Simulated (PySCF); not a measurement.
## Worked example: refractive index and permittivity of the vapour

Ga(H)2(F)(AsH3) (AsFGaH5), SMILES [AsH3].[F][GaH2] (of its parts, which are bonded in the computed structure), neutral, multiplicity 1.

Coordinates come from a B3LYP-D3(BJ)/def2-SVP optimisation. The structure was generated by enumeration; whether it is a known compound was not checked.

PBE/def2-TZVPD run with PySCF gives a mean static polarisability of 70.7 bohr³ and a dipole moment of 3.62 D. Take an ideal gas at 298.15 K and 1 bar, whether or not the substance is that volatile.

Task: Work out n − 1 in the optical limit and the static ε − 1.

Result: 
Polarisability volume α' = 70.7 × 0.148185 = 10.48 Å³. Number density N = p/kT = 2.43e-5 Å⁻³.
Dilute limit of Lorentz–Lorenz: n − 1 = 2π N α' = 0.0016.
Orientation term of Debye: μ²/(3kT) = 8.098 Å³ × μ²(D²) = 106.12 Å³.
ε − 1 = 4π N (α' + μ²/3kT) = 0.036. Orientation of the dipole supplies 91 % of the static response; it can't follow optical fields. Vibrational polarisation and dispersion are left out.
